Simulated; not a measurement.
Values are calculated unless marked as measured or tabulated.
Species: the neptunium ion Np25+. Configuration: [Xe] 4f13 6s1 (not the ground configuration). Level of theory: Dirac Kohn-Sham, PBEsol, spin-unpolarised, spherical densities, finite nucleus; open shells fill j = l - 1/2 first; Fermi nuclear charge, rms radius 5.7436 fm (a radial shooting solver on a logarithmic mesh with Libxc functionals).

Normalised radial functions P(r) = r R(r) (large component), r in bohr:

r	4d5/2	5p3/2	5d5/2
0.00186	0.0002	0.0110	0.0001
0.00282	0.0007	0.0231	0.0004
0.004274	0.0022	0.0471	0.0012
0.006428	0.0067	0.0913	0.0037
0.009744	0.0205	0.1695	0.0113
0.01477	0.0593	0.2870	0.0329
0.02221	0.1564	0.4148	0.0865
0.03367	0.3747	0.4545	0.2065
0.05104	0.7508	0.2209	0.4099
0.07737	1.1230	-0.3226	0.5969
0.1164	0.9460	-0.6310	0.4504
0.1764	-0.2782	0.0498	-0.2710
0.2674	-1.7013	0.8994	-0.8499
0.4021	-1.6865	0.0065	-0.0853
0.6095	-0.6428	-1.4232	1.2551
0.9239	-0.0776	-0.9624	1.0910
1.401	-0.0018	-0.1413	0.2305
2.106	0.0000	-0.0032	0.0089
3.193	0.0000	0.0000	0.0000

4d5/2: eigenvalue -1370.3 eV, 1 radial node at r = 0.164 bohr, <r> = 0.350 bohr, 90 % of the charge inside 0.517 bohr. 5p3/2: eigenvalue -761.41 eV, 3 radial nodes at r = 0.0615, 0.173, 0.403 bohr, <r> = 0.685 bohr, 90 % of the charge inside 0.960 bohr. 5d5/2 (empty): eigenvalue -643.06 eV, 2 radial nodes at r = 0.155, 0.412 bohr, <r> = 0.734 bohr, 90 % of the charge inside 1.04 bohr.

The calculation behind this took 0.2 s on one thread (processor not recorded).
